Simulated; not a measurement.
Reactions of `N=C(Cl)BN`.

Isolated molecules relaxed with PBE0-D4/def2-TZVP; ΔE leaves out vibrations. CBS: MP2 limit from def2 TZ/QZ plus the TZ coupled-cluster correction, frozen cores. This one scheme is used for every species, atoms too. DFT in def2-TZVPP. No spin–orbit coupling; open shells (•) take unrestricted orbitals. Spin–orbit coupling would lower the free atoms: a little for B, C, Cl. For Se outer-core shells are correlated without core-valence functions, so the limit isn't a true one: a few kJ/mol of doubt a bond, and 10 to 20 or more in all where bonds break to atoms. Scalar relativity is left out up to krypton. Each species was taken in one conformer, which may not be the lowest.

```csv
reaction,r2SCAN-D4 (kJ/mol),MP2/CBS(def2) (kJ/mol),PBE0-D4 (kJ/mol),ωB97X-V (kJ/mol)
`N=C(Cl)BN` + `CBN` → `CBNBN` + `N=CCl`,-37,-42,-41,-44
`N=C(Cl)BN` + H₂ → `N=CBN` + HCl,-11,-20,-22,-28
`N=C(Cl)BN` + `CCN` → `CCNBN` + `N=CCl`,-60,-63,-64,-66
`N=C(Cl)BN` + `[CH3][AlH][OH]` → `[CH3][AlH][O]BN` + `N=CCl`,-81,-81,-82,-87
`N=C(Cl)BN` + H–F → `NBF` + `N=CCl`,-103,-94,-100,-109
`N=C(Cl)BN` + H₂Se → `N=C(Cl)[SeH]` + `BN`,68,62,67,68
`N=C(Cl)BN` + CH₃NH₂ → `CNBN` + `N=CCl`,-60,-62,-63,-66
`N=C(Cl)BN` → B• + C• + Cl• + 4 H• + 2 N•,3446,3502,3467,3444
`N=C(Cl)BN` + CH₃OH → `COC(=N)Cl` + `BN`,46,54,47,41
`N=C(Cl)BN` + H₂O → `N=C(O)BN` + HCl,-21,-13,-24,-30
```

(1) Give the CCSD(T)/CBS values in the same order. (An estimate is asked.)

Largest T1 diagnostic: 0.014, for `N=C(O)BN`.

Answers

(1) Computed: -41, -29, -61, -81, -96, 70, -60, 3416, 56, -18 kJ/mol.

Wall-clock times of runs on species here (2 to 14 atoms): PBE0-D4/def2-TZVPP single point (22 runs), 0.05 to 6.5 s each; wB97X-V/def2-TZVPP single point (22 runs), 0.15 to 14 s each; PBE0-D4/def2-TZVP relaxation (22 runs), 0.15 s to 3.1 min each; PBE0-D4/def2-TZVP vibrational analysis (20 runs), 0.15 s to 3.2 min each. They ran on 2 to 4 threads of various AMD EPYC and Arm Neoverse processors (where recorded). Some hosts were shared, and the program was a development build.
